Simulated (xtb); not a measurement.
Here is a job for xtb.
```
$ xtb coord --gfn 0 --chrg 1 --json

# file coord
$coord
     -2.1854682631       3.2643129077       0.6389164027  c
     -2.1998301817       2.5384691032      -1.8309556421  c
      0.1468317199       0.3934409791      -0.2201530935  b
     -0.8135270967      -2.2022868256       0.6867264737  c
     -3.6089989528      -2.9309652193       0.4990766695  c
      2.9101782319       1.2126372542      -0.6810572953  c
      4.9709245708      -0.5306350958       0.3798349510  c
     -1.0618371094       4.8416673039       1.2872814361  h
     -3.4735055897       2.4640138939       2.0076450348  h
     -1.1810788279       3.6112666242      -3.2395574954  h
     -3.6029518292       1.2296447893      -2.5386580758  h
      0.3080253583      -3.7065088208      -0.1936969278  h
     -0.2501997389      -2.3515751895       2.6879464397  h
     -4.1779954889      -3.1172922152      -1.4679392536  h
     -3.9211817086      -4.7500155869       1.4010429488  h
     -4.8399665504      -1.5645042586       1.4137041138  h
      3.2263294126       1.3335797261      -2.7327329488  h
      3.2786748262       3.1446932440      -0.0362827416  h
      6.8290922692       0.2105154903      -0.0731324010  h
      4.8165339464      -0.6725535278       2.4186604669  h
      4.8293840841      -2.4175266312      -0.4070470072  h
$end
```

What does this run give for the total energy, partial charges in atom order, HOMO-LUMO gap?


The total energy comes out as -20.092636 Ha. The partial charges in atom order comes out as C1 -0.21, C2 -0.13, B3 -0.04, C4 -0.07, C5 -0.41, C6 -0.08, C7 -0.41, H8 0.18, H9 0.17, H10 0.15, H11 0.15, H12 0.12, H13 0.13, H14 0.19, H15 0.21, H16 0.19, H17 0.13, H18 0.13, H19 0.21, H20 0.20, H21 0.19 and the HOMO-LUMO gap is 3.55 eV.
